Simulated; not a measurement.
A set of 12 reactions (group exchange), with CCSD(T)/CBS values in kJ/mol:

| reaction | ΔE |
| --- | --- |
| `CB[SiH]([SiH3])Cl` + `[AlH3]` → `C[BH][AlH2]` + `[SiH3][SiH2]Cl` | 25.4 |
| `B[SiH](C)C` + `F[SiH3]` → `C[SiH](C)[SiH2]F` + BH₃ | -13.5 |
| `F[BH][GaH][F]` + CH₃SH → `[F][GaH][CH2]S` + `BF` | -23.2 |
| `OB(Cl)O[SiH3]` + `CC` → `CCB(O)O[SiH3]` + HCl | 82.5 |
| `[NH2][Mg][O][SiH3]` + `[BH2][AlH][SiH3]` → `[SiH3][BH][AlH][SiH3]` + `[NH2][Mg][OH]` | 128.6 |
| `[Cl][SnH]([Cl])[Br]` + SiH₄ → `[SiH3][SnH]([Cl])[Cl]` + HBr | 65.9 |
| `FBC(F)Cl` + `N=C(N)F` → `N=C(N)BF` + `FC(F)Cl` | 1.2 |
| `C[CH2][Al]([OH])[OH]` + `CCCCCCC` → `CCCCCCCC` + `[CH3][Al]([OH])[OH]` | -17.5 |
| `[GeH3][SiH]1CO1` + `CN1C=C1` → `[GeH3][N]1C=C1` + `C[SiH]1CO1` | -37.6 |
| `[SiH3]BOCS` + `FCS` → `[SiH3]CS` + `FBOCS` | -248.0 |
| `CB[SiH]([SiH3])Cl` + `C=NCF` → `C=N[SiH]([SiH3])Cl` + `CBCF` | -85.0 |
| `C=C(N)CN` + `CF` → `C=C(N)CF` + CH₃NH₂ | 4.3 |

Computed with an electronic-structure code on PBE0-D4/def2-TZVP structures; ΔE is electronic, products minus reactants. CCSD(T)/CBS adds triple-zeta CCSD(T) − MP2 to the extrapolated MP2 energy (def2 sets, frozen cores). This one scheme is used for every species. DFT in def2-TZVPP. B3LYP here is the variant with VWN-RPA as its local correlation; programs differ in this. Elements past krypton have def2 core potentials. For Br, Ga, Ge, Mg, Sn outer-core shells are correlated without core-valence functions, which leaves a few kJ/mol of doubt a bond. Scalar relativity is left out up to krypton. Each species was taken in one conformer, which may not be the lowest. Close contacts that the SMILES don't draw, and that count in the energies: S···Ga 2.77 Å in `[F][GaH][CH2]S`.

(1) Give the mean, mean absolute and largest difference (level minus CCSD(T)/CBS, kJ/mol) for: PBE-D4, PBE0-D4, B3LYP-D4, ωB97X-V, ωB97M-V, PBE, r2SCAN, PBE0, B3LYP, MP2/def2-TZVPP, SCS-MP2/def2-TZVPP, HF/def2-QZVPP, SCS-MP2/def2-QZVPP, CCSD/CBS(def2). (An estimate is asked.)

The largest T1 diagnostic in the set is 0.015, for `F[BH][GaH][F]` (customary mark 0.02).

CCSD(T)/CBS is a level of theory with its own doubt, and the functionals carry their triple-zeta basis error, so these figures describe this set and don't rank the functionals.

Answers

(1) Computed: 
```json
{"level": "PBE-D4", "mean": "2.1", "mean absolute": "9.7", "largest": "-28.3"}
{"level": "PBE0-D4", "mean": "1.9", "mean absolute": "7.0", "largest": "-18.1"}
{"level": "B3LYP-D4", "mean": "1.8", "mean absolute": "4.0", "largest": "8.5"}
{"level": "ωB97X-V", "mean": "2.3", "mean absolute": "3.6", "largest": "10.1"}
{"level": "ωB97M-V", "mean": "0.6", "mean absolute": "2.1", "largest": "6.4"}
{"level": "PBE", "mean": "3.0", "mean absolute": "10.5", "largest": "-26.4"}
{"level": "r2SCAN", "mean": "1.8", "mean absolute": "4.2", "largest": "-8.6"}
{"level": "PBE0", "mean": "2.7", "mean absolute": "7.6", "largest": "-16.2"}
{"level": "B3LYP", "mean": "3.3", "mean absolute": "5.5", "largest": "14.8"}
{"level": "MP2/def2-TZVPP", "mean": "-1.4", "mean absolute": "4.5", "largest": "-13.2"}
{"level": "SCS-MP2/def2-TZVPP", "mean": "0.4", "mean absolute": "3.6", "largest": "11.9"}
{"level": "HF/def2-QZVPP", "mean": "5.0", "mean absolute": "10.7", "largest": "31.2"}
{"level": "SCS-MP2/def2-QZVPP", "mean": "0.1", "mean absolute": "4.1", "largest": "12.6"}
{"level": "CCSD/CBS(def2)", "mean": "0.4", "mean absolute": "1.5", "largest": "3.7"}
```

Wall-clock times of runs on species here (2 to 26 atoms): PBE-D4/def2-TZVPP single point (47 runs), 0.25 to 23 s each on 2 to 6 threads, plus one NVIDIA H100 GPU for 3 of the runs; B3LYP-D4/def2-TZVPP single point (47 runs), 0.25 to 37 s each on 2 to 6 threads, plus one NVIDIA H100 GPU for 3 of the runs; B97M-V/def2-TZVPP single point (39 runs), 0.7 to 20 s each on 2 to 6 threads, plus one NVIDIA H100 GPU for 2 of the runs; CCSD(T)/def2-QZVPP single point (11 runs), 0.95 s to 4.8 min each on 2 to 4 threads, plus one NVIDIA H100 GPU for one of the runs; PBE0-D4/def2-TZVP relaxation (47 runs), 0.65 to 89 s each on 2 to 6 threads, plus one NVIDIA H100 GPU for 4 of the runs; PBE0-D4/def2-TZVP vibrational analysis (37 runs), 1.5 s to 6.3 min each on 2 to 4 threads, plus one NVIDIA H100 GPU for one of the runs. They ran on various AMD EPYC, Arm Neoverse and Intel Xeon processors (where recorded). Some hosts and some GPUs were shared, and the program was a development build.
